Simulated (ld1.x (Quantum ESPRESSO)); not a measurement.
# An odd input for ld1.x (Quantum ESPRESSO) 7.5 (plutonium)

Command:

```bash
ld1.x < Pu.in > Pu.out
```

Input:

```
&input
   title='Pu', zed=94., rel=1, dft='PW91', iswitch=3,
   config='[Rn] 5f6 6d0 7s2 7p0',
   nld=4, rlderiv=3.60, eminld=-10.0, emaxld=5.0, deld=0.04
 /
 &inputp
   pseudotype=3, lpaw=.true., tm=.true., lloc=2, rcloc=1.95,
   nlcc=.true., new_core_ps=.true.,
   which_augfun='PSQ', rmatch_augfun_nc=.true.,
   file_pseudopw='Pu.UPF', file_wfcaegen='ae.wfc', file_wfcncgen='nc.wfc', file_beta='beta', file_chi='chi', file_wfcusgen='us.wfc'
 /
8
6S  1  0   2.00   0.00  1.80  1.95  0.0
7S  2  0   2.00   0.00  1.80  1.95  0.0
6P  2  1   6.00   0.00  2.70  3.30  0.0
7P  3  1   0.00   0.00  2.70  3.30  0.0
5D  3  2  10.00   0.00  1.25  1.40  0.0
6D  4  2   0.00   0.00  1.25  1.40  0.0
5F  4  3   6.00   0.00  0.90  1.20  0.0
5F  4  3   0.00   3.85  0.90  1.20  0.0
 &test
   configts(1)='5d10 5f6 6s2 6p6 6d0 7s2 7p0'
 /
```

Output:

```
Program LD1 v.7.5

 %%%%%%%%%%%%%%%%%%%%%%%%%%%%%%%%%%%%%%%%%%%%%%%%%%%%%%%%%%%%%%%%%%%%%%%%%%%%%%
     Error in routine ld1_readin (1):
     only one local channel
 %%%%%%%%%%%%%%%%%%%%%%%%%%%%%%%%%%%%%%%%%%%%%%%%%%%%%%%%%%%%%%%%%%%%%%%%%%%%%%

     stopping ...
```

Task: This input was made by a single change from one that runs to its end. What was changed?

Result: The change: lloc set to 2 without reordering the list of waves. The program refuses the input: "ld1_readin: only one local channel".
